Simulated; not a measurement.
Values are calculated unless marked as measured or tabulated.
Q: The bohrium ion Bh21+ is in [Hg] 5f(5/2: 6, 7/2: 0). Level of theory: Dirac Kohn-Sham, BLYP, spin-unpolarised, spherical densities, finite nucleus; Fermi nuclear charge, rms radius of each element as measured or else 0.836 A^(1/3) + 0.57 fm (a radial shooting solver on a logarithmic mesh with Libxc functionals). Sub-shells are occupied by j as written (lower j first in brackets). One electron is removed from 5d3/2, 5f5/2, 6s1/2, 5d5/2 in turn, with full relaxation. Which removal costs least, and what does each cost?

A: 5f5/2 493.14 eV; 6s1/2 514.80 eV; 5d5/2 664.66 eV; 5d3/2 690.18 eV. The 5f5/2 electron leaves first.

Timing: 5 timed runs behind this took 0.12 to 0.13 s of wall time each (median 0.13 s), on one thread (processor not recorded).
